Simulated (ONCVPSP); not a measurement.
**promethium: variants of one ONCV potential**

Base potential:

```json
{
  "Element": "Pm",
  "Generator": "ONCVPSP 4.0.1",
  "Type": "optimised norm-conserving Vanderbilt (ONCV)",
  "Functional": "PBEsol",
  "Relativity": "scalar-relativistic",
  "Frozen core": "[Kr] 4d10",
  "Valence charge": "15",
  "Reference configuration": "4f5 5s2 5p6 6s2",
  "Partial waves": "5s+6s: rc 2.15 bohr, ncon 3, nbas 6, qcut 4.3 1/bohr, 2 projectors; 5p: rc 2.70 bohr, ncon 5, nbas 9, qcut 4.9 1/bohr, 2 projectors, debl 1.4 Ha; d scattering state at 0.34 Ha: rc 2.40 bohr, ncon 5, nbas 9, qcut 3.7 1/bohr, 2 projectors, debl 2.9 Ha; 4f: rc 1.25 bohr, ncon 5, nbas 9, qcut 11.2 1/bohr, 1 projector",
  "Local potential": "polynomial inside 0.90 bohr (lpopt 4, dvloc0 0 Ha)",
  "Core correction": "polynomial model core, fcfact 0.7"
}
```

In the d channel the program set the typed energies aside and used 0.050, 2.950 Ha.

Cutoffs, loose and tight: the cutoffs (Ha) at which the residual kinetic energy of the hardest occupied pseudo-wave falls to 1 and 0.1 mHa per electron. They do not see the model core or the augmentation charge, which bear on the density cutoff. Test errors are all-electron minus pseudo excitation energies from the reference, over the configurations 4f5 5s2 5p6 6s1; 4f5 5s2 5p6 6s0; 4f4 5s2 5p6 6s0; 4f5 5s2 5p6 6s1.5. A dash means not determined; rows that change the core or the reference have their own tests.

A true bound ghost makes a file unfit for plane-wave use even where its test errors are small: the radial tests pick states by their node count and pass the ghost by.

| change | outcome | cutoff, loose | cutoff, tight | bound ghosts | GHOST(+) flags above zero | largest test error (meV) |
| --- | --- | --- | --- | --- | --- | --- |
| base | generated, projector energies reset by the program | 186 Ha | 223 Ha | s | p | tests left out (the all-electron energies of this program are off by 10 to 40 meV for near-neutral 4f atoms) |
| s: qcut 2.8; p: qcut 3.2; d: qcut 2.4; f: qcut 7.2 | failed: ERROR pspot: first pseudo wave function has node, program will stop | – | – | – | – | – |
| s: qcut 3.4; p: qcut 3.9; d: qcut 2.9; f: qcut 8.8 | failed: ERROR pspot: first pseudo wave function has node, program will stop | – | – | – | – | – |
| s: qcut 3.9; p: qcut 4.5; d: qcut 3.4; f: qcut 10.2 | generated, projector energies reset by the program | 206 Ha | 231 Ha | s | p | tests left out (the all-electron energies of this program are off by 10 to 40 meV for near-neutral 4f atoms) |
| p: qcut 4.8; f: qcut 11.1 | generated, projector energies reset by the program | 189 Ha | 224 Ha | s | p | tests left out (the all-electron energies of this program are off by 10 to 40 meV for near-neutral 4f atoms) |
| s: qcut 4.8; p: qcut 5.5; d: qcut 4.2; f: qcut 12.6 | generated, projector energies reset by the program | 78 Ha | 202 Ha | s | p | tests left out (the all-electron energies of this program are off by 10 to 40 meV for near-neutral 4f atoms) |
| s: qcut 5.6; p: qcut 6.4; d: qcut 4.8; f: qcut 14.6 | generated, projector energies reset by the program | 90 Ha | 103 Ha | s | p, d | tests left out (the all-electron energies of this program are off by 10 to 40 meV for near-neutral 4f atoms) |

Q: What comes out with this change to the base: s: qcut 5.2; p: qcut 5.9; d: qcut 4.5; f: qcut 13.5?

A: outcome: generated, projector energies reset by the program; cutoff, loose: 83 Ha; cutoff, tight: 142 Ha; bound ghosts: s; GHOST(+) flags above zero: p, d; largest test error (meV): tests left out (the all-electron energies of this program are off by 10 to 40 meV for near-neutral 4f atoms).

Q: What comes out with this change to the base: s: qcut 6.2; p: qcut 7.1; d: qcut 5.4; f: qcut 16.3?

A: outcome: generated, projector energies reset by the program; cutoff, loose: 101 Ha; cutoff, tight: 115 Ha; bound ghosts: s; GHOST(+) flags above zero: p, d; largest test error (meV): tests left out (the all-electron energies of this program are off by 10 to 40 meV for near-neutral 4f atoms).

Timing: 9 timed runs behind this (2 unconverged or failed) lasted 1.7 to 5.7 s of wall time each (median 5.5 s), on one thread (processor not recorded).
